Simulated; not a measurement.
Reactions of C$_{2}$H$_{9}$BOSi (`BO[SiH](C)C`).

Computed with an electronic-structure code on PBE0-D4/def2-TZVP structures; ΔE is electronic, products minus reactants. CCSD(T)/CBS is the MP2 limit (def2-TZVPP, def2-QZVPP) plus CCSD(T) − MP2 in def2-TZVPP, frozen cores. This one scheme is used for every species. DFT in def2-TZVPP. Triplets are unrestricted, without spin–orbit coupling. For Ga outer-core shells are correlated without core-valence functions, which leaves a few kJ/mol of doubt a bond. Scalar relativity is left out up to krypton. Each species was taken in one conformer, which may not be the lowest.

| reaction | CCSD/CBS(def2) (eV) | ωB97M-V (eV) | r2SCAN-D4 (eV) | MP2/CBS(def2) (eV) | CCSD(T)/CBS(def2) (eV) |
| --- | --- | --- | --- | --- | --- |
| `BO[SiH](C)C` + H₂ → `BO[SiH2]C` + CH₄ | -0.24 | -0.19 | -0.17 | -0.15 | -0.19 |
| `BO[SiH](C)C` → `CCBO[SiH3]` | 0.58 | 0.61 | 0.63 | 0.63 | 0.59 |
| `BO[SiH](C)C` + `[SH][GaH][Cl]` → `C[S][GaH][Cl]` + `BO[SiH2]C` | 0.65 | 0.67 | 0.67 | 0.63 | 0.63 |
| `BO[SiH](C)C` → `BO[SiH2]C` + `[CH2]` (triplet) | 4.90 | 5.06 | 4.82 | 5.17 | 5.02 |
| `BO[SiH](C)C` → `B[SiH2]COC` | 4.78 | 4.79 | 4.76 | 4.99 | 4.78 |
| `BO[SiH](C)C` → `B[SiH](C)CO` | 3.99 | 3.99 | 3.96 | 4.12 | 3.97 |
| `BO[SiH](C)C` + BH₃ → `B[SiH](C)C` + `BO` | 1.27 | 1.26 | 1.19 | 1.33 | 1.24 |
| `BO[SiH](C)C` → `BOC[SiH2]C` | 2.14 | 2.08 | 2.10 | 2.21 | 2.11 |
| `BO[SiH](C)C` + `S[SiH2]Cl` → `C[SiH](C)S[SiH2]Cl` + `BO` | 0.25 | 0.20 | 0.18 | 0.12 | 0.19 |
| `BO[SiH](C)C` → `C[Si]C` + `BO` | 3.40 | 3.35 | 3.55 | 3.58 | 3.40 |

Largest T1 diagnostic: 0.014, for `BO`.

Wall-clock times of runs on species here (2 to 15 atoms): PBE0-D4/def2-TZVPP single point (17 runs), 0.05 to 12 s each on 2 to 4 threads, plus one NVIDIA H100 GPU for one of the runs; PBE0-D4/def2-TZVP vibrational analysis (13 runs), 0.15 s to 4 min each on 2 to 4 threads. They ran on various AMD EPYC, Arm Neoverse and Intel Xeon processors (where recorded). Some hosts and some GPUs were shared with other jobs. The program was a development build.
